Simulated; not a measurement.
Total energies of Al(PMe2H)Cl3 (C₂H₇AlCl₃P) from the program at PBE0-D4/def2-TZVP, gas phase (1 Eh = 27.2114 eV = 2625.5 kJ/mol). The reference geometry is relaxed at PBE-D4/def2-SVP.

```tsv
state	geometry	energy (Eh)
charge 0 singlet	reference	-2044.37577
charge 1 doublet	reference	-2044.00819
free Al atom (doublet)	–	-242.24894
free P atom (quartet)	–	-341.13505
free C atom (triplet)	–	-37.80537
free H atom (doublet)	–	-0.50104
free Cl atom (doublet)	–	-459.99739
```

**Question.** Work out the vertical ionisation energy to the doublet.

**Answer.** E(charge 1 doublet) − E(charge 0 singlet) = -2044.00819 − (-2044.37577) = 0.36758 Eh = 10.00 eV. For comparison, −ε of the highest occupied level is 8.31 eV at this level, 1.69 eV less.

**Question.** What is the binding energy per atom against free atoms?

**Answer.** Atoms: 1 × (-242.24894) + 1 × (-341.13505) + 2 × (-37.80537) + 7 × (-0.50104) + 3 × (-459.99739) = -2042.49418 Eh. Binding: -2042.49418 − (-2044.37577) = 1.88159 Eh = 51.20 eV, or 3.66 eV for each of 14 atoms (no zero-point energy, no counterpoise term).

Time and hardware: of two timed runs behind this (PBE0-D4/def2-TZVP single point; inputs of 14 atoms), the shorter needed 9.5 s of wall time and the longer 2.2 min, on 4 threads of Intel Xeon at 2.7 GHz. The hosts were shared, so the times are rough. The program was a development build.
